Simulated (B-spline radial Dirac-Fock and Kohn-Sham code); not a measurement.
**What relativity does to the binding energies of Lr³⁶⁺**

System: Lr³⁶⁺, 1s2 2s2 2p6 3s2 3p6 3d10 4s2 4p6 4d10 4f14 5s2 5p5.

Both columns are ΔSCF binding energies of the configuration average from a radial finite-basis atomic code: non-relativistic Hartree-Fock with a point nucleus, and Dirac-Fock with a finite nucleus and the Coulomb interaction alone, averaged over the two j levels with weights 2j+1.

```
shell  Hartree-Fock (eV)  Dirac-Fock (eV)  shift (eV)  shift (%)
   1s           128889.4         155283.1   +26393.70     +20.48
   2s            24005.1          31473.5    +7468.40     +31.11
   2p            23320.8          25936.3    +2615.49     +11.22
   3s             7193.2           9165.5    +1972.34     +27.42
   3p             6852.0           7623.8     +771.80     +11.26
   3d             6224.6           6204.5      -20.18      -0.32
   4s             2762.9           3344.2     +581.30     +21.04
   4d             2289.5           2287.9       -1.62      -0.07
   4f             1864.1           1810.4      -53.75      -2.88
   5s             1370.1           1565.6     +195.49     +14.27
   5p             1290.4           1366.8      +76.39      +5.92
```

Relativity binds 1s, 2s, 2p, 3s, 3p, 4s, 5s, 5p more strongly, among those listed most of all 2s in relative terms, and 3d, 4d, 4f more weakly, because the contracted s and p shells screen the nucleus better.

Values without a named source are computed, but for edge energies of neutral atoms, which are taken from tables.
